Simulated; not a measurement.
C₈H₅NO₂Ru⁻, that is RuCp(CO)2(CN) with one electron more. Charge -1, multiplicity 2. Geometry r2SCAN-D4/def2-SVP, that of the neutral singlet; atoms count from 1.

```xyz
17

Ru   -0.156    0.349    0.516
C    -0.722   -0.485   -1.517
C    -0.125   -1.539   -0.763
C     1.218   -1.177   -0.457
C     1.467    0.116   -1.045
C     0.275    0.539   -1.697
H    -1.740   -0.472   -1.905
H    -0.632   -2.443   -0.425
H     1.932   -1.779    0.104
H     2.408    0.665   -1.009
H     0.142    1.471   -2.246
C    -1.303    1.810    0.683
O    -2.010    2.716    0.742
C     0.898    0.944    1.934
O     1.585    1.299    2.787
C    -1.289   -0.669    1.802
N    -1.948   -1.345    2.494
```

In the def2 sets Ru takes a core potential; there is no spin–orbit coupling. The highest occupied level of the charge -1 doublet lies above zero (up to 1.52 eV). Energy differences put its binding near zero (0.00 eV; vertical, to the charge 0 singlet, at PBE0-D4/def2-TZVP), which leaves it undecided.

Problem. Estimate the Mulliken populations from the PBE0/def2-TZVP orbitals of the program.

Solution. 
```json
{"atom": "Ru1", "charge (e)": "0.37", "spin (α − β)": "0.54", "d electrons": "6.53"}
{"atom": "C2", "charge (e)": "-0.19", "spin (α − β)": "0.05", "d electrons": "–"}
{"atom": "C3", "charge (e)": "-0.13", "spin (α − β)": "-0.03", "d electrons": "–"}
{"atom": "C4", "charge (e)": "-0.19", "spin (α − β)": "0.06", "d electrons": "–"}
{"atom": "C5", "charge (e)": "-0.18", "spin (α − β)": "0.02", "d electrons": "–"}
{"atom": "C6", "charge (e)": "-0.18", "spin (α − β)": "0.03", "d electrons": "–"}
{"atom": "H7", "charge (e)": "0.11", "spin (α − β)": "0.00", "d electrons": "–"}
{"atom": "H8", "charge (e)": "0.13", "spin (α − β)": "0.00", "d electrons": "–"}
{"atom": "H9", "charge (e)": "0.11", "spin (α − β)": "0.00", "d electrons": "–"}
{"atom": "H10", "charge (e)": "0.10", "spin (α − β)": "0.00", "d electrons": "–"}
{"atom": "H11", "charge (e)": "0.10", "spin (α − β)": "0.00", "d electrons": "–"}
{"atom": "C12", "charge (e)": "-0.08", "spin (α − β)": "0.15", "d electrons": "–"}
{"atom": "O13", "charge (e)": "-0.19", "spin (α − β)": "0.02", "d electrons": "–"}
{"atom": "C14", "charge (e)": "-0.08", "spin (α − β)": "0.15", "d electrons": "–"}
{"atom": "O15", "charge (e)": "-0.19", "spin (α − β)": "0.02", "d electrons": "–"}
{"atom": "C16", "charge (e)": "-0.32", "spin (α − β)": "-0.03", "d electrons": "–"}
{"atom": "N17", "charge (e)": "-0.21", "spin (α − β)": "0.01", "d electrons": "–"}
```
Mulliken values and Mayer orders depend strongly on the basis.

Problem. Where does the spin sit?

Solution. Summed by element: Ru 0.54, C 0.40, H 0.00, O 0.05, N 0.01, of 1 unpaired in all. Largest on single atoms: Ru1 0.54, C12 0.15, C14 0.15.

Problem. And the Mayer bond orders between bonded heavy atoms (over 0.3)?

Solution. Ru1–C3 0.32 (2.28 Å); Ru1–C5 0.32 (2.26 Å); Ru1–C12 1.31 (1.86 Å); Ru1–C14 1.31 (1.86 Å); Ru1–C16 0.89 (1.99 Å); C2–C3 1.31 (1.43 Å); C2–C6 1.31 (1.44 Å); C3–C4 1.34 (1.42 Å); C4–C5 1.30 (1.44 Å); C5–C6 1.26 (1.42 Å); C12–O13 2.11 (1.15 Å); C14–O15 2.11 (1.15 Å); C16–N17 3.00 (1.17 Å).
